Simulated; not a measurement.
Species: CF₂ (charge 0, triplet). 
Structure (B3LYP-D3(BJ)/def2-TZVP minimum search):
```
C
F 1 1.3178
F 1 1.3178 2 119.61
```
Charge 0, spin multiplicity 3.

Quantity: vertical electron affinity (to the doublet state of charge -1; a negative value means that the extra electron is unbound and the number depends on the basis; each state is the SCF solution reached for its spin), in eV. Conventions: valence correlation only, UHF/UKS for unpaired electrons, spin-orbit terms neglected. No relativistic terms. Only the aug- sets hold the full diffuse shells that anions need, so the other rows hang on the basis. CBS(X,Y): correlation extrapolated as X^-3; Hartree-Fock from the larger set. The bracket is a focal-point correction in the basis named.

```csv
level,program,vertical electron affinity (eV)
HF/aug-cc-pVTZ,unnamed code,0.24
PBE0/def2-TZVPD,unnamed code,1.53
```

Problem. Estimate the value at RI-MP2/CBS(aug-cc-pVTZ,aug-cc-pVQZ)+[CCSD(T)-MP2]/aug-cc-pVTZ as computed with an electronic-structure code.

Solution. 1.80 eV, so PBE0/def2-TZVPD differs from it by -0.27 eV.
